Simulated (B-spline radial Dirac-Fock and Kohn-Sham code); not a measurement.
Method: Dirac-Fock orbitals of the configuration average with a finite nucleus. Computed with a B-spline atomic structure program.

**Question.** This computed X-ray form factor belongs to an atom or ion in its tabulated ground configuration. Which?

| sin θ/λ (Å⁻¹) | f₀ |
| --- | --- |
| 0.05 | 86.454 |
| 0.2 | 79.279 |
| 0.25 | 75.734 |
| 0.3 | 71.999 |
| 0.35 | 68.260 |
| 0.4 | 64.649 |
| 1.8 | 21.406 |
| 3.5 | 11.171 |
| 5 | 6.946 |

**Answer.** Cm⁹⁺, with 87 electrons in [Xe] 4f14 5d10 5f5 6s2 6p2. f₀ tends to the number of electrons as s goes to zero, which the first rows give only roughly, and the rate of fall reflects the nuclear charge, 96.

**Question.** This computed X-ray form factor belongs to an atom or ion in its tabulated ground configuration. Which?

```tsv
sin θ/λ (Å⁻¹)	f₀
0.11	50.224
0.13	49.563
0.16	48.423
0.28	42.795
0.48	33.451
0.58	29.659
0.7	25.887
1.21	16.923
2.12	9.682
```

**Answer.** Nd⁸⁺, with 52 electrons in [Kr] 4d10 4f2 5s2 5p2. f₀ tends to the number of electrons as s goes to zero, which the first rows give only roughly, and the rate of fall reflects the nuclear charge, 60.

**Question.** This computed X-ray form factor belongs to an atom or ion in its tabulated ground configuration. Which?

```
sin θ/λ (Å⁻¹)     f₀
          0.1  9.910
         0.19  9.680
         0.24  9.497
         0.29  9.277
         0.65  7.023
         2.18  1.564
         2.67  1.294
            4  0.893
            6  0.469
```

**Answer.** K⁹⁺, with 10 electrons in [He] 2s2 2p6. f₀ tends to the number of electrons as s goes to zero, which the first rows give only roughly, and the rate of fall reflects the nuclear charge, 19.
